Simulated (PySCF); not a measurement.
Shieldings and the share of exact exchange

Molecule: `InChI=1S/C4H8BP/c1-2-3-4-5-6/h1,3-4H,5H2,6H3/b4-3-`.

Geometry:
| atom | x (Å) | y (Å) | z (Å) |
| --- | --- | --- | --- |
| C1 | 1.990 | 1.119 | 0.813 |
| C2 | 1.567 | 0.014 | 0.531 |
| C3 | 1.073 | -1.288 | 0.228 |
| C4 | 0.022 | -1.530 | -0.587 |
| B5 | -0.845 | -0.446 | -1.382 |
| P6 | -1.843 | 0.522 | -0.023 |
| H7 | 2.380 | 2.091 | 1.046 |
| H8 | 1.608 | -2.116 | 0.709 |
| H9 | -0.239 | -2.590 | -0.702 |
| H10 | -0.206 | 0.456 | -1.907 |
| H11 | -1.719 | -0.895 | -2.108 |
| H12 | -1.079 | 1.157 | 0.983 |
| H13 | -2.677 | 1.587 | -0.444 |
| H14 | -2.756 | -0.216 | 0.770 |

GIAO shieldings (ppm, equivalent atoms averaged) in PySCF 2.14 on the PBE0-D3(BJ)/def2-SVP geometry, basis pcSseg-1, gas phase, non-relativistic:

| functional | exact exchange (%) | σ(C2) | σ(C1) |
| --- | --- | --- | --- |
| BLYP | 0 | 87.1 | 87.7 |
| BP86 | 0 | 90.7 | 89.4 |
| PBE | 0 | 90.8 | 89.5 |
| PBE0 | 25 | 97.4 | 91.8 |
| mPW1PW91 | 25 | 96.9 | 91.4 |
| BHandHLYP | 50 | 100.1 | 91.7 |
| HF | 100 | 113.1 | 95.9 |

(1) Fit each shielding as a line in the percentage of exact exchange.

(2) What does the line predict for B3LYP (20 %), and what does the run give?

Answers

(1) σ(C2) = 90.0 + 0.23 x (rms 1.5 ppm); σ(C1) = 89.1 + 0.07 x (rms 0.8 ppm). The functionals also differ in their semilocal parts, which the line can't hold; Hartree–Fock has no correlation at all.

(2) σ(C2): 94.6 predicted, 92.5 computed; σ(C1): 90.5 predicted, 89.3 computed ppm.

Cost: 8 timed runs behind this (inputs of 14 atoms) took 13 to 31 s of wall time each (median 21 s), on one thread of Arm Neoverse V1. Among them: HF/pcSseg-1 NMR shielding, 13 s; BHandHLYP/pcSseg-1 NMR shielding, 18 s; PBE0/pcSseg-1 NMR shielding, 20 s; B3LYP/pcSseg-1 NMR shielding, 22 s; BP86/pcSseg-1 NMR shielding, 30 s; BLYP/pcSseg-1 NMR shielding, 31 s. This isn't a like-for-like benchmark. The hosts were shared with other jobs.
